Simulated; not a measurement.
Reactions of H$_{7}$NO$_{4}$Si$_{2}$ (`O[SiH2]N[Si](O)(O)O`).

Computed with an electronic-structure code on PBE0-D4/def2-TZVP structures; ΔE is electronic, products minus reactants. CCSD(T)/CBS is the MP2 limit (def2-TZVPP, def2-QZVPP) plus CCSD(T) − MP2 in def2-TZVPP, frozen cores. This one scheme is used for every species, atoms too. Functionals use def2-TZVPP. No spin–orbit coupling; open shells (•) take unrestricted orbitals. Spin–orbit coupling would lower the free atoms: a little for O, Si. Bonds to Zn are less sure, by a few kJ/mol each and by 10 to 20 or more in all where they break to atoms, as the def2 sets lack core-valence functions. Scalar relativity is left out up to krypton. Each species was taken in one conformer, which may not be the lowest.

```csv
reaction,r2SCAN-D4 (kcal/mol),ωB97X-V (kcal/mol),MP2/CBS(def2) (kcal/mol),B2PLYP (kcal/mol),CCSD(T)/CBS(def2) (kcal/mol)
`O[SiH2]N[Si](O)(O)O` + H₂S → `O[SiH2]S` + `N[Si](O)(O)O`,2.2,3.1,2.5,2.5,3.2
`O[SiH2]N[Si](O)(O)O` → `[NH][SiH2]O`• + `O[Si](O)O`•,120.9,128.5,136.4,123.8,130.5
`O[SiH2]N[Si](O)(O)O` + `O[SiH2]F` → `O[SiH2]O[SiH2]F` + `N[Si](O)(O)O`,-10.6,-10.7,-11.0,-12.1,-11.1
`O[SiH2]N[Si](O)(O)O` + `[NH2][ZnH]` → `O[SiH2][NH][ZnH]` + `N[Si](O)(O)O`,-2.2,-1.8,-1.9,-2.0,-2.2
`O[SiH2]N[Si](O)(O)O` + H₂ → `O[SiH2]N[SiH](O)O` + H₂O,25.4,23.9,24.5,23.6,23.6
`O[SiH2]N[Si](O)(O)O` → 7 H• + N• + 4 O• + 2 Si•,1318.5,1324.2,1364.9,1304.2,1329.6
`O[SiH2]N[Si](O)(O)O` + CH₃SH → `CS[SiH2]O` + `N[Si](O)(O)O`,2.0,3.1,2.1,2.8,2.9
`O[SiH2]N[Si](O)(O)O` + H₂O → `O[SiH2]O` + `N[Si](O)(O)O`,-7.6,-7.4,-6.6,-9.0,-6.6
`O[SiH2]N[Si](O)(O)O` → `N[Si](O)(O)O` + `O[SiH]`,67.0,65.4,67.9,61.3,63.7
`O[SiH2]N[Si](O)(O)O` + `CC(=N)O` → `CC(=N)O[SiH2]O` + `N[Si](O)(O)O`,-7.5,-7.6,-8.0,-8.3,-7.9
```

Largest T1 diagnostic: 0.016, for `O[SiH]`.

Wall-clock times of runs on species here (2 to 14 atoms): PBE0-D4/def2-TZVPP single point (19 runs), 0.05 to 10 s each on 2 to 4 threads, plus one NVIDIA H100 GPU for 3 of the runs; PBE0-D4/def2-TZVP vibrational analysis (15 runs), 0.15 s to 3 min each on 2 to 4 threads. They ran on various AMD EPYC, Arm Neoverse and Intel Xeon processors (where recorded). Some hosts and some GPUs were shared, and the program was a development build.
